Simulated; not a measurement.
Species: U61+. Configuration: [Ar] 3d10 4s2 4p1.

All-electron calculation, scalar-relativistic Kohn-Sham, PBE, spin-unpolarised, spherical densities, point nucleus. Program: a radial shooting solver on a logarithmic mesh with Libxc functionals.

Energy parts (hartree):
| part | energy |
|---|---|
| total | -24822.5030 |
| kinetic | 29744.3872 |
| electron-nucleus | -58212.1894 |
| Hartree | 3970.9859 |
| exchange-correlation | -325.6866 |

Orbitals (lengths in bohr, moments of r in powers of bohr; <r^-3> diverges for s and p1/2; r(90%) holds 90 % of the orbital's charge):
| orbital | occ. | eigenvalue (hartree) | r(90%) | <r^4> | <r^-3> | <r^2> |
|---|---|---|---|---|---|---|
| 1s | 2 | -4404.471 | 0.0253 | 1.950e-07 | - | 0.0002611 |
| 2s | 2 | -933.0190 | 0.0893 | 0.00002648 | - | 0.003889 |
| 2p | 6 | -797.7355 | 0.0871 | 0.00002407 | 47770 | 0.003476 |
| 3s | 2 | -329.7741 | 0.213 | 0.0008677 | - | 0.02412 |
| 3p | 6 | -291.7788 | 0.221 | 0.001005 | 12140 | 0.02554 |
| 3d | 10 | -260.4886 | 0.206 | 0.0007429 | 1358 | 0.02093 |
| 4s | 2 | -162.6194 | 0.405 | 0.01176 | - | 0.09221 |
| 4p | 1 | -148.2730 | 0.425 | 0.01419 | 4347 | 0.1007 |

The highest occupied level is 4p at -4034.7 eV. Summed over all electrons, <r^2> = 0.7251 bohr^2, which gives a Langevin (diamagnetic) susceptibility term of -0.574 x 10^-6 cm^3/mol. For comparison, the ionisation energy in NIST's Atomic Spectra Database is 4299 eV (theoretical). In exact Kohn-Sham theory the highest level is minus the ionisation energy; the functional's error, spin-orbit coupling or QED terms that a run lacks, the filling of open shells and the uncertainty of a tabulated value can all part the two.

Beside tabulated values, note that spin-unpolarised runs miss the spin-polarisation part of the exchange energy of open shells, and scalar-relativistic runs lack spin-orbit coupling.

Run time: the calculation behind this took 0.11 s of wall time on one thread (processor not recorded).
